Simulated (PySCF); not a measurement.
Two species compared at the same levels of theory.

First species: C5H8F2OSi.
Numbering: `[CH3:1][Si@@H:2]1[CH:3]=[CH:4][O:5][C@H:6]1[CH:7]([F:8])[F:9]` (hydrogens: H10, H11, H12 on C1; H13 on Si2; H14 on C3; H15 on C4; H16 on C6; H17 on C7)

Geometry (GFN2-xTB, Å), atoms numbered from 1 in this order:
```xyz
17
C5H8F2OSi angstrom
C     -1.6093    1.7431   -0.5334
Si    -0.3568    0.7482    0.4868
C      1.4504    1.1827    0.2788
C      2.0771    0.1855   -0.3503
O      1.4265   -0.9213   -0.7603
C      0.0449   -0.9309   -0.4033
C     -0.1991   -2.1348    0.4857
F     -1.5320   -2.3213    0.6566
F      0.3120   -1.9449    1.7283
H     -2.5827    1.2611   -0.5402
H     -1.2885    1.8639   -1.5647
H     -1.7370    2.7331   -0.1088
H     -0.8267    0.5121    1.8522
H      1.9847    2.0571    0.5972
H      3.1260    0.1453   -0.6085
H     -0.5282   -1.0974   -1.3205
H      0.2317   -3.0694    0.0946
```

Second species: C7H14O2.
Structure used (GFN2-xTB), in Å, numbered top down from 1:
```xyz
23
C7H14O2 angstrom
C     -1.404    1.331   -0.231
C     -0.791   -0.059   -0.412
C     -1.916   -1.072   -0.624
C      0.091   -0.449    0.792
C      0.633   -1.875    0.684
C      1.273    0.513    0.974
O      2.153    0.473   -0.156
C      2.228    1.539   -0.923
O      1.657    2.581   -0.783
H     -1.942    1.389    0.713
H     -0.651    2.113   -0.258
H     -2.107    1.530   -1.037
H     -0.164   -0.051   -1.310
H     -2.587   -0.721   -1.405
H     -1.532   -2.041   -0.927
H     -2.495   -1.193    0.290
H     -0.516   -0.371    1.701
H     -0.169   -2.605    0.724
H      1.314   -2.078    1.508
H      1.180   -2.000   -0.248
H      1.872    0.202    1.834
H      0.934    1.541    1.123
H      2.932    1.329   -1.747
```

Levels: PBE0/pcSseg-1 for dipole moment, HOMO energy, LUMO energy and HOMO–LUMO gap; GFN2-xTB for rotational constant A and rotational constant C. Geometries: GFN2-xTB. Each species is one conformer at its optimised geometry, gas phase, non-relativistic unless stated. Electronic properties by PySCF.

Dipoles, sizes and rotational constants follow the conformer. The torsions of the flexible species, by atom-mapped SMILES:
- `[CH3:1][Si@@H:2]1[CH:3]=[CH:4][O:5][C@H:6]1[CH:7]([F:8])[F:9]`: O5–C6–C7–F8 -169°
- `[CH3:1][CH:2]([CH3:3])[C@@H:4]([CH3:5])[CH2:6][O:7][CH:8]=[O:9]`: C1–C2–C4–C5 176°, C2–C4–C6–O7 -63°, C4–C6–O7–C8 112°, C6–O7–C8–O9 2°

```csv
property,column X,column Y
dipole moment,2.02 D,1.91 D
HOMO energy,-8.25 eV,-6.89 eV
LUMO energy,0.21 eV,0.08 eV
HOMO–LUMO gap,8.46 eV,6.97 eV
rotational constant A,2.231 GHz,1.799 GHz
rotational constant C,0.908 GHz,0.908 GHz
```

(1) Which column belongs to which species?

(2) How does each property change from the first species to the second?

Answers

(1) Column X is the second species and column Y the first. The first has 17 atoms and 78 electrons, the second 23 and 72.

(2) dipole moment +0.11 D; HOMO energy -1.36 eV; LUMO energy +0.13 eV; HOMO–LUMO gap +1.49 eV; rotational constant A +0.432 GHz; rotational constant C 0.000 GHz.

On the first: In atomic units the dipole is 0.75 e·bohr (1 au = 2.5417 D). A dipole of 1.91 D is allowed in C1, and pure rotational transitions are dipole-allowed.

On the second: A dipole of 2.02 D is allowed in C1, and pure rotational transitions are dipole-allowed. In atomic units the dipole is 0.79 e·bohr (1 au = 2.5417 D).

Of two timed runs behind this (PBE0/pcSseg-1 NMR shielding; inputs of 17 to 23 atoms), the shorter took 32 s of wall time and the longer 1.7 min, on one thread of AMD EPYC (where recorded). Some hosts were shared, so the times are rough.
